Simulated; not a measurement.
Reactions of `C[N]=[Mo]([NH2])(=[O])[Cl]`.

Gas-phase electronic energies from the program, PBE0-D4/def2-TZVP geometries. CCSD(T)/CBS is the MP2 limit (def2-TZVPP, def2-QZVPP) plus CCSD(T) − MP2 in def2-TZVPP, frozen cores. This one scheme is used for every species. DFT in def2-TZVPP. Elements past krypton have def2 core potentials. For In, Mo outer-core shells are correlated without core-valence functions, which leaves a few kJ/mol of doubt a bond. Each species was taken in one conformer, which may not be the lowest.

| reaction | r2SCAN-D4 (eV) |
| --- | --- |
| `C[N]=[Mo]([NH2])(=[O])[Cl]` + dimethylamine → `C[N]=[Mo]([NH2])(=[O])[N](C)C` + HCl | 0.73 |
| `C[N]=[Mo]([NH2])(=[O])[Cl]` + HCl → `C[N]=[Mo](=[O])([Cl])[Cl]` + NH₃ | -0.68 |
| `C[N]=[Mo]([NH2])(=[O])[Cl]` + H–F → `C[N]=[Mo]([NH2])(=[O])[F]` + HCl | 0.08 |
| `C[N]=[Mo]([NH2])(=[O])[Cl]` + H₂O → `C[N]=[Mo](=[O])([OH])[Cl]` + NH₃ | -0.24 |
| `C[N]=[Mo]([NH2])(=[O])[Cl]` + NH₃ → `C[N]=[Mo]([NH2])([NH2])=[O]` + HCl | 0.91 |
| `C[N]=[Mo]([NH2])(=[O])[Cl]` + H–F → `C[N]=[Mo](=[O])([F])[Cl]` + NH₃ | -0.61 |
| `C[N]=[Mo]([NH2])(=[O])[Cl]` + `C[N](C)[In]([OH])[O][SiH3]` → `C[N]=[Mo]([NH2])(=[O])[N](C)C` + `[OH][In]([Cl])[O][SiH3]` | -0.40 |

Problem. Give the CCSD(T)/CBS values in the same order. (Best estimate.)

Solution. The program gave: 0.69, -0.67, 0.25, -0.14, 0.90, -0.43, -0.32 eV.

Largest T1 diagnostic: 0.022, for `C[N]=[Mo](=[O])([OH])[Cl]`.

Wall times of runs on species here (2 to 13 atoms): CCSD(T)/def2-QZVPP single point (4 runs), 0.75 to 10 s each on 2 threads; PBE0-D4/def2-TZVP vibrational analysis (12 runs), 0.8 s to 5 min each on 2 to 8 threads. They ran on various AMD EPYC, Arm Neoverse and Intel Xeon processors (where recorded). Some hosts were shared with other jobs. The program was a development build.
